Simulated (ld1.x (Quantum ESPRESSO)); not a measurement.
Re (Z = 75): excitation energies, all-electron against PAW

Re (Z = 75), PAW, made with ld1.x (Quantum ESPRESSO) 7.5 (PBEsol, scalar-relativistic). Core [Kr] 4d10 4f14, reference 5s2 5p6 5d5 6s2 6p0. Waves: 5s (bound): rcut 1.55, rcutus 1.75 bohr; 6s (bound): rcut 1.55, rcutus 1.75 bohr; 5p (bound): rcut 1.95, rcutus 2.35 bohr; 6p (bound, empty): rcut 1.95, rcutus 2.35 bohr; 5d (bound): rcut 2.30, rcutus 2.75 bohr; 5d channel at 0.4 Ry: rcut 2.30, rcutus 2.75 bohr. Local part: all-electron potential smoothed inside 2.20 bohr (lloc = -1). Core correction: Bessel-smoothed model core, default radius (core density twice the valence density). Augmentation charge: PSQ, inside the norm-conserving radii.

Energies are relative to the spin-unpolarised reference configuration 5s2 5p6 5d5 6s2 6p0; without spin polarisation the order of configurations can differ from experiment. Not all tests gave a result: test run stopped at test 5 of 7 (negative rho), 1 before it not solved. Left out of the table: 5s2 5p6 5d4 6s0 6p0 (solver errors, printed error -1241 eV). The frozen-core shift is the all-electron ΔE with the core orbitals held at their reference shape minus the fully relaxed ΔE.

Its overlap operator is not positive definite in a basis up to 400 Ry (lowest eigenvalue p -0.04), so the file is unfit for use: the generalised eigenproblem breaks down once the basis is large enough, and its test numbers describe a broken file.

```json
{"valence configuration": "5s2 5p6 5d5 6s1 6p0", "charge": "+1", "ΔE all-electron (eV)": "9.292", "error AE − PS (meV)": "-2.4", "frozen-core shift (meV)": "+3.3"}
{"valence configuration": "5s2 5p6 5d5 6s0 6p0", "charge": "+2", "ΔE all-electron (eV)": "25.636", "error AE − PS (meV)": "-5.3", "frozen-core shift (meV)": "+8.6"}
{"valence configuration": "5s2 5p6 5d5 6s0 6p1", "charge": "+1", "ΔE all-electron (eV)": "15.164", "error AE − PS (meV)": "+133", "frozen-core shift (meV)": "+4.4"}
```

Levels in the configuration 5s2 5p6 5d5 6s1 6p0:

```csv
level,all-electron (eV),pseudo (eV)
5s,-93.081,-93.064
5p,-54.846,-54.834
5d,-12.988,-12.986
6s,-12.729,-12.726
```

The ghost test of this file was not conclusive.

The calculation behind this took 2.5 s on one thread (processor not recorded).
